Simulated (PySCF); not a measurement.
Si(CF3)(F)(H)2 (CH2F4Si), SMILES FC(F)(F)[SiH2]F. Atoms are numbered in the order given.

```xyz
8

Si     0.6017    -1.0915     0.0000
F     -0.6850    -2.0741     0.0000
C     -0.0381     0.7246     0.0000
F     -0.7750     1.0097    -1.0792
F     -0.7750     1.0097     1.0792
F      1.0166     1.5586     0.0000
H      1.3851    -1.3007    -1.2414
H      1.3851    -1.3007     1.2414
```

Coordinates come from a PBE0-D3(BJ)/def2-SVP optimisation.

The numbers are results of PySCF with PBE/def2-TZVP, not measurements.

Atomic charges (e):

| atom | Mulliken | IAO | meta-Löwdin |
|---|---|---|---|
| Si1 | 0.39 | 1.02 | 0.87 |
| F2 | -0.28 | -0.51 | -0.47 |
| C3 | 0.30 | 0.51 | 0.52 |
| F4 | -0.13 | -0.26 | -0.25 |
| F5 | -0.13 | -0.26 | -0.25 |
| F6 | -0.13 | -0.27 | -0.25 |
| H7 | -0.01 | -0.12 | -0.08 |
| H8 | -0.01 | -0.12 | -0.08 |

Computed Mayer and Wiberg (Löwdin basis) orders of the bonds:
```json
[
 {"bond": "Si1–F2", "Mayer": "1.15", "Wiberg": "1.76"},
 {"bond": "Si1–C3", "Mayer": "0.92", "Wiberg": "1.01"},
 {"bond": "C3–F4", "Mayer": "1.15", "Wiberg": "1.81"},
 {"bond": "C3–F5", "Mayer": "1.15", "Wiberg": "1.81"},
 {"bond": "C3–F6", "Mayer": "1.12", "Wiberg": "1.79"},
 {"bond": "Si1–H7", "Mayer": "0.92", "Wiberg": "0.93"},
 {"bond": "Si1–H8", "Mayer": "0.92", "Wiberg": "0.93"}
]
```
